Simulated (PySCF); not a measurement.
Species: C₅H₅B.
SMILES: `BC#CC#CC`

The closed-shell ground state was solved at several levels (PySCF, density fitting, gas phase, non-relativistic). Isolated species at its PBE0-D3(BJ)/def2-SVP geometry, gas phase.

```
             level  basis functions  HOMO (eV)  LUMO (eV)  gap (eV)  dipole (D)
PBE0/6-311+G(2d,p)              192      -7.04      -2.57      4.47        3.17
     PBE0/pcSseg-2              286      -7.04      -2.56      4.48        3.17
  wB97X-D/pcSseg-2              286      -8.74      -0.81      7.93        2.94
 mPW1PW91/pcSseg-2              286      -7.06      -2.56      4.50        3.15
  LC-wPBE/pcSseg-2              286      -9.54      -0.47      9.07        2.76
BHandHLYP/pcSseg-2              286      -7.95      -1.56      6.39        2.89
     PBE0/IGLO-III              260      -7.03      -2.57      4.46        3.17
       PBE0/6-31G*               94      -6.79      -2.28      4.51        3.19
  PBE0/aug-cc-pVDZ              183      -7.01      -2.55      4.46        3.16
      PBE0/cc-pVTZ              250      -7.01      -2.54      4.47        3.20
      PBE0/cc-pVDZ              109      -6.92      -2.45      4.47        3.21
       PBE0/STO-3G               35      -5.19       0.01      5.20        2.64
```

(1) What might PBE0/def2-TZVP (216 basis functions) give for the same quantities?

(2) How much does the basis alone move the frontier levels among the 9 PBE0 rows (the withheld one included)?

(3) How far do the dipole and the HOMO energy spread over the levels?

## Answers

(1) HOMO -7.02 eV, LUMO -2.55 eV, gap 4.47 eV, dipole 3.17 D.

(2) The HOMO by 1.85 eV and the LUMO by 2.58 eV. By rising basis size (HOMO, LUMO in eV): STO-3G -5.19, 0.01; 6-31G* -6.79, -2.28; cc-pVDZ -6.92, -2.45; aug-cc-pVDZ -7.01, -2.55; 6-311+G(2d,p) -7.04, -2.57; def2-TZVP -7.02, -2.55; cc-pVTZ -7.01, -2.54; IGLO-III -7.03, -2.57; pcSseg-2 -7.04, -2.56.

(3) The dipole runs from 2.64 to 3.21 D (mean 3.06 D) and the HOMO from -9.54 to -5.19 eV.

Run times: 13 timed runs behind this (inputs of 11 atoms) took 2.1 to 48 s of wall time each (median 27 s), on one thread of Arm Neoverse V2. Among them: PBE0/STO-3G NMR shielding, 2.1 s; PBE0/cc-pVDZ NMR shielding, 8.6 s; PBE0/def2-TZVP NMR shielding, 23 s; mPW1PW91/pcSseg-2 NMR shielding, 27 s; BHandHLYP/pcSseg-2 NMR shielding, 30 s; LC-wPBE/pcSseg-2 NMR shielding, 48 s. This isn't a like-for-like benchmark. The hosts were shared with other jobs.
